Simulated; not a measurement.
`BN=CC` + `c1cc[nH]c1` → `Cn1cccc1` + `BN=C` at 500 K and 1 bar (substitution at a C–C bond).

Gas-phase electronic energies from the program, PBE0-D4/def2-TZVP geometries. CCSD(T)/CBS is the MP2 limit (def2-TZVPP, def2-QZVPP) plus CCSD(T) − MP2 in def2-TZVPP, frozen cores.

| species | CCSD(T)/CBS energy (Eh) | H − E (kJ/mol) | S (J/(mol·K)) |
| --- | --- | --- | --- |
| `BN=CC` | -159.20986 | 246.2 | 346.9 |
| `c1cc[nH]c1` | -209.90399 | 249.5 | 317.1 |
| `Cn1cccc1` | -249.15802 | 332.1 | 374.8 |
| `BN=C` | -119.93970 | 162.4 | 290.1 |

H − E and S are ideal-gas, rigid-rotor, harmonic terms from PBE0-D4/def2-TZVP. 1 Eh = 2625.50 kJ/mol, R = 8.31446 J/(mol·K).

Question: By hand: ΔE, ΔH, ΔS and ΔG.

Answer: ΔE = (-249.15802) + (-119.93970) − (-159.20986) − (-209.90399) = 0.01613 Eh = 42.3 kJ/mol. Δ(H − E) = 332.1 + 162.4 − 246.2 − 249.5 = -1.2, so ΔH = 41.1 kJ/mol. ΔS = 374.8 + 290.1 − 346.9 − 317.1 = 0.9 J/(mol·K). ΔG = 41.1 − 500 × (0.9)/1000 = 40.6 kJ/mol.

Question: By hand: the equilibrium constant, and the temperature at which ΔG would vanish if ΔH and ΔS stayed fixed.

Answer: log₁₀ K = −ΔG/(RT ln 10) = -4.2. ΔG = 0 at ΔH/ΔS = 45667 K, far beyond where these terms or the molecules hold.

The number of gas molecules stays the same, so ΔS is small and ΔH decides. A doubt of 5 kJ/mol in ΔE shifts log₁₀ K by 0.5 here. These are equilibria of isolated gas molecules and say nothing of rates. Largest T1 diagnostic: 0.016 (customary marks: 0.02 for closed shells, 0.045 for open ones).

Wall-clock times of runs on species here (7 to 13 atoms): PBE0-D4/def2-TZVPP single point (4 runs), 1.2 to 3 s each; PBE0-D4/def2-TZVP relaxation (4 runs), 8 to 25 s each; CCSD(T)/def2-TZVPP single point (4 runs), 12 s to 4.8 min each; PBE0-D4/def2-TZVP vibrational analysis (4 runs), 40 s to 3.4 min each. They ran on 2 to 4 threads of Arm Neoverse V1 or Arm Neoverse V2 (where recorded). Some hosts were shared, and the program was a development build.
